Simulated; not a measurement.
`C[O][GaH][OH]` → `[OH][GaH2]` + `C=O`  (β-hydride elimination)

Calculated with an electronic-structure code (gas phase, PBE0-D4/def2-TZVP geometries, no zero-point term in ΔE). CCSD(T)/CBS is the MP2 limit (def2-TZVPP, def2-QZVPP) plus CCSD(T) − MP2 in def2-TZVPP, frozen cores. This one scheme is used for every species. DFT in def2-TZVPP. For Ga outer-core shells are correlated without core-valence functions, which leaves a few kJ/mol of doubt a bond. Scalar relativity is left out up to krypton. One conformer a species, not always the lowest.

```json
{"species": "`C[O][GaH][OH]`", "LDA (SPW92) energy (Eh)": "-2112.04737"}
{"species": "`[OH][GaH2]`", "LDA (SPW92) energy (Eh)": "-1998.33428"}
{"species": "`C=O`", "LDA (SPW92) energy (Eh)": "-113.63629"}
```

Task: Work out ΔE.

Result: ΔE = (-1998.33428) + (-113.63629) − (-2112.04737) = 0.07680 Eh = +201.6 kJ/mol. CCSD(T)/CBS gives +170.1 kJ/mol.

Largest T1 diagnostic among the species: 0.015.

In def2-TZVPP, CCSD(T) changes the Hartree–Fock value by +22.8 kJ/mol (the triples alone add +0.6 kJ/mol) and MP2 changes it by +33.4 kJ/mol. From r2SCAN to r2SCAN0 (25 % exact exchange), in def2-TZVPP and without D4, ΔE moves by +6.8 kJ/mol.

Wall-clock times of runs on species here (4 to 9 atoms): PBE0-D4/def2-TZVPP single point (3 runs), 0.35 to 3 s each on 2 threads; PBE0-D4/def2-TZVP vibrational analysis (3 runs), 4 s to 2.4 min each on 2 threads, plus one NVIDIA H100 GPU for one of the runs. The processor was AMD EPYC 7R13 (where recorded). Some hosts and some GPUs were shared, and the program was a development build.
